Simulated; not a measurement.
Results of a calculation; reference values are marked as such.
Charge is removed step by step from the 7p level of neutral tennessine, starting from [Rn] 5f14 6d10 7s2 7p5. Level of theory: scalar-relativistic Kohn-Sham, PBE, spin-unpolarised, spherical densities, point nucleus (a radial shooting solver on a logarithmic mesh with Libxc functionals).

\begin{tabular}{lrrr}
removed (e) & E - E(0) (eV) & eigenvalue (eV) & E minus straight line (eV) \\ \hline
0 & 0.000 & -6.137 & 0.000 \\
0.1 & 0.647 & -6.818 & -0.319 \\
0.2 & 1.363 & -7.509 & -0.570 \\
0.3 & 2.148 & -8.210 & -0.752 \\
0.4 & 3.004 & -8.919 & -0.863 \\
0.5 & 3.931 & -9.638 & -0.902 \\
0.6 & 4.930 & -10.365 & -0.869 \\
0.7 & 6.003 & -11.100 & -0.764 \\
0.8 & 7.149 & -11.844 & -0.584 \\
0.9 & 8.370 & -12.595 & -0.330 \\
1 & 9.666 & -13.353 & 0.000 \\
\end{tabular}

Removing the whole electron costs 9.666 eV by Delta-SCF, against 6.137 eV from minus the eigenvalue at the starting occupation. Slater's transition state (half an electron removed) gives 9.638 eV. Integrating minus the eigenvalue over the occupation (Janak's theorem) gives 9.674 eV. In this scalar-relativistic scheme the density is built from large components alone, so the theorem holds only approximately. The mean slope of the eigenvalue, de/dn, is 7.22 eV per electron.

Cost: 11 timed runs behind this took 0.24 s of wall time each, on one thread (processor not recorded).
